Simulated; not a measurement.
Calculated with an electronic-structure code (gas phase, PBE0-D4/def2-TZVP geometries, no zero-point term in ΔE). CCSD(T)/CBS adds triple-zeta CCSD(T) − MP2 to the extrapolated MP2 energy (def2 sets, frozen cores). Functionals use def2-TZVPP. HSE06 is defined as in plane-wave codes. For Br outer-core shells are correlated without core-valence functions, which leaves a few kJ/mol of doubt a bond. Scalar relativity is left out up to krypton.

Consider the redistribution: `[Cu][Br]` + `CC(C)(C)[O][AlH2]` → `CC(C)(C)[O][Cu]` + `[AlH2][Br]`.

```
             level  ΔE (kJ/mol)  difference from CCSD(T)/CBS
            PBE-D4        101.4                        -25.5
         r2SCAN-D4        111.0                        -15.9
          HSE06-D4        124.3                         -2.6
              PBE0        124.8                         -2.1
RPA@PBE/def2-TZVPP        107.9                        -19.0
       HF/def2-SVP        165.2                         38.3
     CCSD/def2-SVP        130.1                          3.2
  CCSD(T)/def2-SVP        125.3                         -1.6
SCS-MP2/def2-QZVPP        128.2                          1.3
      HF/CBS(def2)        171.8                         44.9
       CCSD(T)/CBS        126.9                            0
```

Largest T1 diagnostic among the species: 0.029, so the coupled-cluster value is less sure than usual.

In def2-TZVPP, CCSD(T) changes the Hartree–Fock value by −46.2 kJ/mol (the triples alone add −8.1 kJ/mol) and MP2 by −48.6 kJ/mol. Leaving LDA and LC-ωPBE aside and taking each functional with its dispersion term where it has one, the values, not all of them listed here, spread over 48.3 kJ/mol, from revPBE-D4 to BHLYP-D4.

Wall times of runs on species here (2 to 17 atoms): revPBE-D4/def2-TZVPP single point (4 runs), 1.1 to 10 s each on 2 threads, plus one NVIDIA H100 GPU for 2 of the runs; PBE0-D4/def2-TZVP vibrational analysis (3 runs), 14 s to 2.9 min each on 2 threads, plus one NVIDIA H100 GPU for one of the runs. The processor was AMD EPYC 7R13 (where recorded). Some hosts and some GPUs were shared, so the times are rough. The program was a development build.
